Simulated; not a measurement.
Consider the ligand exchange at a Mo–O bond: `C[O][Mo](=[O])(=[O])[O]C` + H–F → `C[O][Mo](=[O])(=[O])[F]` + CH₃OH.

Computed with an electronic-structure code on PBE0-D4/def2-TZVP structures; ΔE is electronic, products minus reactants. CCSD(T)/CBS is the MP2 limit (def2-TZVPP, def2-QZVPP) plus CCSD(T) − MP2 in def2-TZVPP, frozen cores. This one scheme is used for every species. Functionals use def2-TZVPP. B3LYP here is the variant with VWN-RPA as its local correlation; programs differ in this. def2 core potentials past Kr. For Mo outer-core shells are correlated without core-valence functions, which leaves a few kJ/mol of doubt a bond. One conformer a species, not always the lowest.

`C[O][Mo](=[O])(=[O])[O]C`:

Z-matrix (Å, degrees):
```
C
O 1 1.408
H 1 1.094 2 111.3
H 1 1.093 2 109.2 3 120.6
H 1 1.093 2 108.9 3 -120.5
Mo 2 1.853 1 134.9 3 -8.2
O 6 1.682 2 109.0 1 12.1
O 6 1.682 2 109.5 1 132.1
O 6 1.853 2 110.1 1 -108.0
C 9 1.408 6 134.9 2 -108.0
H 10 1.093 9 109.2 6 112.5
H 10 1.094 9 111.3 6 -8.1
H 10 1.093 9 108.9 6 -128.6
```

H–F:

```xyz
2

F     0.014   -0.452    0.084
H    -0.014    0.452   -0.084
```

`C[O][Mo](=[O])(=[O])[F]`:

Cartesian coordinates in Å:
```
C 0.943 -0.997 0.748
O 0.538 -0.203 -0.345
Mo -0.851 0.920 -0.771
O -1.962 0.894 0.480
O -1.614 0.360 -2.151
F -0.224 2.639 -1.037
H 0.929 -2.047 0.448
H 0.280 -0.852 1.605
H 1.961 -0.715 1.024
```

CH₃OH:

```xyz
6

C    -0.239    0.058   -0.257
O     0.644   -0.687    0.549
H    -0.690   -0.639   -0.965
H     0.275    0.839   -0.830
H    -1.045    0.522    0.324
H     1.056   -0.093    1.180
```

| level | ΔE (kcal/mol) |
| --- | --- |
| B97M-V | -6.2 |
| r2SCAN | -5.6 |
| B3LYP | -6.2 |
| LC-ωPBE | -7.1 |

Task: What does CCSD(T)/CBS give? (Best estimate.)

Result: The calculation gave: -2.7 kcal/mol. The listed levels differ from it by -3.5, -2.9, -3.5, -4.4 kcal/mol.

Largest T1 diagnostic among the species: 0.024, so the coupled-cluster value is less sure than usual.

The D4 term adds +2.2 kcal/mol with B3LYP and +1.3 kcal/mol with PBE0; it sums over pairs of atoms, weighted by their polarisabilities, and B3LYP, whose exchange is more repulsive, gets the larger term. From BLYP to BHLYP (50 % exact exchange), in def2-TZVPP and without D4, ΔE moves by +1.0 kcal/mol.

CCSD(T)/CBS has its own doubt, a few kJ/mol and more with outer-core shells, so smaller differences from it don't rank the levels.

Wall times of runs on species here (2 to 13 atoms): PBE0-D4/def2-TZVPP single point (4 runs), 0.15 to 9.5 s each on 2 to 4 threads, plus one NVIDIA H100 GPU for one of the runs; LC-wPBE/def2-TZVPP single point, 11 s on one NVIDIA H100 GPU, with 2 threads; PBE0-D4/def2-TZVP relaxation (4 runs), 0.76 to 48 s each on 2 to 4 threads, plus one NVIDIA H100 GPU for one of the runs; PBE0-D4/def2-TZVP vibrational analysis (4 runs), 1.2 s to 2.7 min each on 2 to 4 threads, plus one NVIDIA H100 GPU for one of the runs. They ran on AMD EPYC 7R13 or Arm Neoverse V1 (where recorded). Some hosts and some GPUs were shared, so the times are rough. The program was a development build.
